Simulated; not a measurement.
Species: Nd+. Configuration: [Xe] 4f3 6s2 (not the ground configuration).

All-electron calculation, scalar-relativistic Kohn-Sham, BLYP, spin-polarised, spherical densities, finite nucleus; open shells are filled with parallel spins first (spin-orbit coupling, left out, can overturn this in heavy ions); Fermi nuclear charge, rms radius 4.9123 fm. Program: a radial shooting solver on a logarithmic mesh with Libxc functionals.

Energy parts (hartree):
part                       energy
total                  -9623.9964
kinetic                10242.4501
electron-nucleus      -23342.3914
Hartree                 3698.3268
exchange-correlation    -222.3819

Orbitals (lengths in bohr, moments of r in powers of bohr; r(max) is where P^2 peaks):
orbital  occ.  eigenvalue (hartree)   r(max)   <1/r>
1s up       1             -1595.557  0.01510   66.04
1s down     1             -1595.557  0.01510   66.04
2s up       1             -258.5299  0.08550   15.26
2s down     1             -258.5295  0.08550   15.26
2p up       3             -231.1938  0.06892   14.39
2p down     3             -231.1935  0.06892   14.39
3s up       1             -56.54267   0.2438   5.560
3s down     1             -56.51004   0.2438   5.562
3p up       3             -47.92099   0.2388   5.254
3p down     3             -47.88855   0.2387   5.256
3d up       5             -35.94609   0.1961   4.986
3d down     5             -35.92088   0.1960   4.988
4s up       1             -11.71180   0.5648   2.331
4s down     1             -11.62275   0.5646   2.331
4p up       3              -8.88236   0.5893   2.149
4p down     3              -8.79331   0.5891   2.149
4d up       5              -4.85777   0.6173   1.882
4d down     5              -4.76945   0.6169   1.882
4f up       3              -0.58377   0.6501   1.338
4f down     0              -0.50668   0.6515   1.318
5s up       1              -1.92429    1.300  0.9233
5s down     1              -1.87499    1.307  0.9144
5p up       3              -1.21285    1.462  0.7890
5p down     3              -1.17571    1.473  0.7786
6s up       1              -0.35432    3.307  0.3405
6s down     1              -0.34901    3.344  0.3369

The highest occupied level is 6s down at -9.497 eV. The configuration is held as typed, so some empty levels lie below it. The spin density at the nucleus is 0.944 e/bohr^3 (1s 0.006, 2s -0.234, 3s -4.690, 4s -0.145, 5s 5.293, 6s 0.713).

Cost: the run behind this took 0.34 s (wall time) on one thread (processor not recorded).
